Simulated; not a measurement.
def2 core potentials replace the inner electrons of Sn.

**adamantane-like cage (HSn)3(phenylSn)O6 (charge 0, multiplicity 1)**

These are CAM-B3LYP-D3(BJ)/def2-SVP // B3LYP-D3(BJ)/def2-SVP run with values and carry that method's errors.

| Quantity | Result |
|---|---|
| HOMO | -8.87 eV |
| dipole moment | 1.88 D |
| LUMO | -0.72 eV |
| HOMO–LUMO gap | 8.16 eV |
| total energy | -1541.3115 Ha |
| cost | very roughly 70 core-seconds |

Bond lengths (Å): Sn1–O5 2.000, Sn1–O6 1.999, Sn1–O7 1.998, Sn1–C14 2.120, Sn2–O5 1.991, Sn2–O9 1.995, Sn2–O10 1.995, Sn2–H11 1.700, Sn3–O6 1.991, Sn3–O8 1.995, Sn3–O10 1.994, Sn3–H12 1.700, Sn4–O7 1.992, Sn4–O8 1.995, Sn4–O9 1.994, Sn4–H13 1.700, C14–C15 1.402, C14–C19 1.402, C15–C16 1.398, C15–H20 1.093, C16–C17 1.398, C16–H21 1.093, C17–C18 1.398, C17–H22 1.093, C18–C19 1.398, C18–H23 1.093, C19–H24 1.093. Bond angles (°): O5–Sn1–O6 103.9, O5–Sn1–O7 103.5, O5–Sn1–C14 116.6, O6–Sn1–O7 105.8, O6–Sn1–C14 111.4, O7–Sn1–C14 114.4, O5–Sn2–O9 104.8, O5–Sn2–O10 104.9, O5–Sn2–H11 114.3, O9–Sn2–O10 104.5, O9–Sn2–H11 113.7, O10–Sn2–H11 113.6, O6–Sn3–O8 104.7, O6–Sn3–O10 104.8, O6–Sn3–H12 114.2, O8–Sn3–O10 104.6, O8–Sn3–H12 113.7, O10–Sn3–H12 113.8, O7–Sn4–O8 104.7, O7–Sn4–O9 104.8, O7–Sn4–H13 114.1, O8–Sn4–O9 104.6, O8–Sn4–H13 113.7, O9–Sn4–H13 113.8, Sn1–O5–Sn2 119.0, Sn1–O6–Sn3 118.4, Sn1–O7–Sn4 118.4, Sn3–O8–Sn4 118.7, Sn2–O9–Sn4 118.1, Sn2–O10–Sn3 118.2, Sn1–C14–C15 120.7, Sn1–C14–C19 118.9, C15–C14–C19 120.3, C14–C15–C16 119.7, C14–C15–H20 120.6, C16–C15–H20 119.7, C15–C16–C17 120.1, C15–C16–H21 119.8, C17–C16–H21 120.1, C16–C17–C18 120.2, C16–C17–H22 119.9, C18–C17–H22 119.9, C17–C18–C19 120.1, C17–C18–H23 120.1, C19–C18–H23 119.8, C14–C19–C18 119.7, C14–C19–H24 120.3, C18–C19–H24 120.0.
